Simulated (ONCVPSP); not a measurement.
**I (Z = 53): ONCV pseudisation with PW91, scalar-relativistic reference atom.**

iodine (I), optimised norm-conserving Vanderbilt (ONCV), made with ONCVPSP 4.0.1 (PW91, scalar-relativistic). Core [Ar] 3d10, reference 4s2 4p6 4d10 5s2 5p4.5 (charge +0.5). Waves: 4s+5s: rc 0.40 bohr, ncon 4, nbas 9, qcut 29 1/bohr, 2 projectors; 4p+5p: rc 1.45 bohr, ncon 4, nbas 8, qcut 11.2 1/bohr, 2 projectors; 4d: rc 1.30 bohr, ncon 5, nbas 10, qcut 10.8 1/bohr, 2 projectors, debl 2.8 Ha. Local part: polynomial inside 0.30 bohr (lpopt 5, dvloc0 1 Ha). Core correction: none.

All-electron outer shells of the reference configuration (PW91, scalar-relativistic, ld1.x):

```csv
shell,level (eV),outermost node (bohr),outermost maximum (bohr)
3p,-864.18,0.13,0.28
3d,-610.80,–,0.23
4s,-185.23,0.37,0.68
4p,-132.21,0.37,0.72
4d,-54.92,0.35,0.78
5s,-21.77,0.88,1.70
5p,-11.15,0.96,2.00
```

(1) Does this generation succeed?

Results:

(1) No. ONCVPSP 4.0.1 stopped with "ERROR pspot: first pseudo wave function has node, program will stop": the optimised pseudo-wave of the first projector has a node, so the radial equation cannot be inverted for a potential. It happened in the s channel.

Time and hardware: the ONCVPSP run behind this lasted 0.35 s of wall time on one thread (processor not recorded).
